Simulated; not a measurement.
## Two structures, one formula

The two ends of one reaction step of CH8OSi2, singlet (PBE0-D4/def2-TZVP).

A:

Si1  (0.806, -0.479, -0.095)
C2  (1.968, 0.882, 0.397)
H3  (1.074, -0.921, -1.492)
O4  (-0.735, 0.071, 0.007)
Si5  (-2.313, -0.273, -0.227)
H6  (0.964, -1.656, 0.804)
H7  (3.004, 0.537, 0.339)
H8  (1.774, 1.206, 1.422)
H9  (1.858, 1.745, -0.263)
H10  (-2.555, -0.654, -1.644)
H11  (-3.108, 0.936, 0.101)
H12  (-2.736, -1.395, 0.652)
(Å)

B:

Si1  (1.539, -0.954, 0.237)
C2  (1.539, 0.945, -0.035)
H3  (-0.422, -1.809, -1.143)
O4  (-0.392, -1.177, -0.422)
Si5  (-1.738, -0.212, -0.086)
H6  (0.990, -0.908, 1.662)
H7  (2.429, 1.318, 0.488)
H8  (0.688, 1.500, 0.374)
H9  (1.661, 1.211, -1.088)
H10  (-1.746, 0.969, -0.977)
H11  (-1.609, 0.165, 1.333)
H12  (-2.937, -1.048, -0.344)
(Å)

Computed with an electronic-structure code (basis: def2-TZVPP); correlated methods freeze the cores. B3LYP uses VWN-RPA correlation.

(1) Which structure is lower at CCSD(T), and by how much? (An estimate is asked for; the value comes from the calculation.)

The T1 diagnostic stays at or below 0.012.

Answers

(1) The calculation gives: A, by 69.06 kcal/mol (electronic energy, against the other). By their contacts, A is CH₈OSi₂ ([CH3][SiH2][O][SiH3]) and B is CH₈OSi₂ ([CH3][SiH][OH][SiH3]).

All methods give the same order:

| method | E(B) − E(A) (kcal/mol) |
| --- | --- |
| SPW92 | 64.16 |
| PBE-D4 | 64.21 |
| BLYP-D4 | 65.04 |
| r2SCAN-D4 | 71.32 |
| B97M-V | 69.61 |
| PBE0-D4 | 67.85 |
| B3LYP-D4 | 68.26 |
| r2SCAN0-D4 | 72.35 |
| BHLYP-D4 | 72.24 |
| CAM-B3LYP-D4 | 70.60 |
| wB97X-V | 70.74 |
| wB97M-V | 67.19 |
| B2PLYP | 70.93 |
| PBE-QIDH | 71.93 |
| RPA on PBE | 67.37 |
| HF | 77.39 |
| MP2 | 72.09 |
| CCSD | 70.13 |
| CCSD(T) | 69.06 |

Labels in which every atom is bracketed show which atoms are joined, not bond orders.

For scale, one of the runs: CCSD(T)/def2-TZVPP, 258 basis functions, launched by `dft run in.yaml --threads 4 --pin off --events-out ev --progress --plain --max-ram 9574MiB`. Time: 3.8 min of wall clock on 4 CPU threads of an AMD EPYC; the host was shared. Peak host memory: 5.6 GiB.
